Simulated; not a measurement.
Program: an electronic-structure code. Geometries: PBE0-D4/def2-TZVP. ΔE: electronic, gas phase. CCSD(T)/CBS is the MP2 limit (def2-TZVPP, def2-QZVPP) plus CCSD(T) − MP2 in def2-TZVPP, frozen cores. DFT in def2-TZVPP. B3LYP here is the variant with VWN-RPA as its local correlation; programs differ in this. Elements past krypton have def2 core potentials. For In outer-core shells are correlated without core-valence functions, which leaves a few kJ/mol of doubt a bond. One conformer a species, not always the lowest.

Reaction (redistribution): `CB[SiH2]Cl` + `C[CH2][In]([F])[F]` → `CB[SiH2]CC` + `[F][In]([F])[Cl]`

```
             level  ΔE (kcal/mol)  difference from CCSD(T)/CBS
            PBE-D4            1.9                          0.3
         r2SCAN-D4            1.1                         -0.5
           PBE0-D4            0.8                         -0.8
          B3LYP-D4            1.6                          0.0
           ωB97X-V            0.2                         -1.4
           ωB97M-V            0.7                         -0.9
            B2PLYP            2.0                          0.4
               PBE            2.6                          1.0
            r2SCAN            1.3                         -0.3
              PBE0            1.4                         -0.2
             B3LYP            2.6                          1.0
     HF/def2-TZVPP           -2.2                         -3.8
    MP2/def2-TZVPP            2.4                          0.8
SCS-MP2/def2-TZVPP            1.8                          0.2
   CCSD/def2-TZVPP            0.8                         -0.8
CCSD(T)/def2-TZVPP            0.9                         -0.7
     HF/def2-QZVPP           -2.4                         -4.0
    MP2/def2-QZVPP            2.7                          1.1
SCS-MP2/def2-QZVPP            2.1                          0.5
      HF/CBS(def2)           -2.4                         -4.0
     MP2/CBS(def2)            3.1                          1.5
    CCSD/CBS(def2)            1.5                         -0.1
       CCSD(T)/CBS            1.6                            0
```

Largest T1 diagnostic among the species: 0.016.

In def2-TZVPP, CCSD(T) changes the Hartree–Fock value by +3.1 kcal/mol (the triples alone add +0.1 kcal/mol) and MP2 changes it by +4.6 kcal/mol. The D4 term adds −1.0 kcal/mol with B3LYP and −0.6 kcal/mol with PBE0; it sums over pairs of atoms, weighted by their polarisabilities, and B3LYP, whose exchange is more repulsive, gets the larger term. From PBE to PBE0 (25 % exact exchange), in def2-TZVPP and without D4, ΔE moves by −1.2 kcal/mol.

CCSD(T)/CBS has its own doubt, a few kJ/mol and more with outer-core shells, so smaller differences from it don't rank the levels.

Wall times of runs on species here (4 to 16 atoms): PBE-D4/def2-TZVPP single point (4 runs), 1.6 to 3.9 s each; r2SCAN-D4/def2-TZVPP single point (4 runs), 3 to 8 s each; wB97X-V/def2-TZVPP single point (4 runs), 4.3 to 13 s each; wB97M-V/def2-TZVPP single point (4 runs), 6.5 to 18 s each; PBE0-D4/def2-TZVP relaxation (4 runs), 12 s to 1.9 min each; CCSD(T)/def2-TZVPP single point (4 runs), 28 s to 8.6 min each. They ran on 2 to 4 threads of Arm Neoverse V1 or Intel Xeon Platinum 8375C (where recorded). Some hosts were shared, so the times are rough. The program was a development build.
